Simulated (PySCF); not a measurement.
Intended: C4H10Mg (methyl(isopropyl)magnesium), singlet, at a fixed geometry with a bent, polar C–Mg–C unit (the relaxed free molecule is close to linear at Mg), PBE0/6-31G, IEF-PCM(water) (PySCF).

Input for PySCF:
```python
from pyscf import gto, scf, dft, solvent

mol = gto.Mole()
mol.atom = '''
    Mg    0.64070000    0.54450000    1.22800000
    C    -0.51540000    2.09400000    2.13600000
    H    -1.18740000    1.66670000    2.88140000
    H    -1.12730000    2.51190000    1.33850000
    H     0.02980000    2.91120000    2.60500000
    C    -0.10410000   -0.53930000   -0.45480000
    C     0.19890000   -2.03080000   -0.33610000
    C     0.49470000    0.01840000   -1.74210000
    H    -1.19780000   -0.41440000   -0.51070000
    H    -0.17620000   -2.58530000   -1.20770000
    H     1.27560000   -2.20800000   -0.27420000
    H    -0.27360000   -2.45130000    0.55550000
    H     0.25460000    1.08030000   -1.84730000
    H     0.10490000   -0.50410000   -2.62440000
    H     1.58260000   -0.09370000   -1.74710000
'''
mol.basis = '6-31g'
mol.verbose = 4
mol.build()

mf = dft.RKS(mol)
mf.xc = 'pbe0'
mf = mf.PCM()
mf.with_solvent.method = 'IEF-PCM'
mf.with_solvent.eps = 1.78
mf.kernel()
```

The log (banner, timings and long lists left out):

```
PySCF version 2.14.0

[INPUT] verbose = 4
[INPUT] num. atoms = 15
[INPUT] num. electrons = 46
[INPUT] charge = 0
[INPUT] spin (= nelec alpha-beta = 2S) = 0
[INPUT] symmetry False subgroup None
[INPUT] Mole.unit = angstrom
[INPUT] Symbol           X                Y                Z      unit          X                Y                Z       unit  Magmom
[...]
nuclear repulsion = 192.563460225738
number of shells = 47
number of NR pGTOs = 174
number of NR cGTOs = 69
basis = 6-31g
ecp = {}

******** <class 'pyscf.solvent._attach_solvent.PCMRKS'> ********
method = PCMRKS
initial guess = minao
damping factor = 0
level_shift factor = 0
DIIS = <class 'pyscf.scf.diis.CDIIS'>
diis_start_cycle = 1
diis_space = 8
diis_damp = 0
SCF conv_tol = 1e-09
SCF conv_tol_grad = None
SCF max_cycles = 50
direct_scf = True
direct_scf_tol = 1e-13
XC library pyscf.dft.libxc version 7.1.2
    S. Lehtola, C. Steigemann, M. J. T. Oliveira, and M. A. L. Marques,  SoftwareX 7, 1–5 (2018)
XC functionals = pbe0
    C. Adamo and V. Barone,  J. Chem. Phys. 110, 6158 (1999)
    M. Ernzerhof and G. E. Scuseria,  J. Chem. Phys. 110, 5029 (1999)
radial grids:
    Treutler-Ahlrichs [JCP 102, 346 (1995); DOI:10.1063/1.469408] (M4) radial grids

becke partition: Becke, JCP 88, 2547 (1988); DOI:10.1063/1.454033
pruning grids: <function nwchem_prune>
grids dens level: 3
symmetrized grids: False
atomic radii adjust function: <function treutler_atomic_radii_adjust>
small_rho_cutoff = 0
******** <class 'pyscf.solvent.pcm.PCM'> (In testing) ********

WARN: PCM is an experimental feature. It is still in testing.
Features and APIs may be changed in the future.

lebedev_order = 29 (302 grids per sphere)
eps = 1.78
frozen = False
Set gradient conv threshold to 3.16228e-05
Initial guess from minao.
tot grids = 173136
PCM E_diel = -0.000494498733509387
Solvent Energy = -0.000494498733509387
init E= -358.162588944127
[...]
PCM E_diel = -0.00903774294175688
Solvent Energy = -0.00903774294175688
cycle= 1 E= -358.013138659552  delta_E= 0.149  |g|= 0.593  |ddm|= 3.14
[...]
PCM E_diel = -0.00206622307507971
Solvent Energy = -0.00206622307507971
cycle= 2 E= -357.945793536723  delta_E= 0.0673  |g|= 0.751  |ddm|= 1.43
[...]
PCM E_diel = -0.00540550358520608
Solvent Energy = -0.00540550358520608
cycle= 3 E= -358.117005953876  delta_E= -0.171  |g|= 0.042  |ddm|= 0.833
[...]
PCM E_diel = -0.0051999091749239
Solvent Energy = -0.0051999091749239
cycle= 4 E= -358.11736793586  delta_E= -0.000362  |g|= 0.0237  |ddm|= 0.0669
[...]
PCM E_diel = -0.00516723105824877
Solvent Energy = -0.00516723105824877
cycle= 5 E= -358.117517183399  delta_E= -0.000149  |g|= 0.00466  |ddm|= 0.0267
[...]
PCM E_diel = -0.00518280449703415
Solvent Energy = -0.00518280449703415
cycle= 6 E= -358.117523445455  delta_E= -6.26e-06  |g|= 0.000931  |ddm|= 0.00562
[...]
PCM E_diel = -0.0051868540972345
Solvent Energy = -0.0051868540972345
cycle= 7 E= -358.117523720032  delta_E= -2.75e-07  |g|= 0.000102  |ddm|= 0.00137
[...]
PCM E_diel = -0.00518619032406568
Solvent Energy = -0.00518619032406568
cycle= 8 E= -358.117523724568  delta_E= -4.54e-09  |g|= 1.92e-05  |ddm|= 0.000254
[...]
PCM E_diel = -0.00518636437502635
Solvent Energy = -0.00518636437502635
cycle= 9 E= -358.11752372473  delta_E= -1.62e-10  |g|= 7.53e-06  |ddm|= 4.83e-05
[...]
PCM E_diel = -0.00518634095824444
Solvent Energy = -0.00518634095824444
Extra cycle  E= -358.117523724726  delta_E= 3.98e-12  |g|= 8.47e-06  |ddm|= 1.8e-05
converged SCF energy = -358.117523724726
```

Problem. What went wrong, and how is it mended?

Solution. The optical dielectric constant of water was typed for the static one. The run ends without an error, but with the wrong result: -358.11752 Eh against -358.12893 Eh for the correct input (7.16 kcal/mol). Mend: 78.3553.
```diff
 mf.with_solvent.method = 'IEF-PCM'
-mf.with_solvent.eps = 1.78
+mf.with_solvent.eps = 78.3553
 mf.kernel()
```
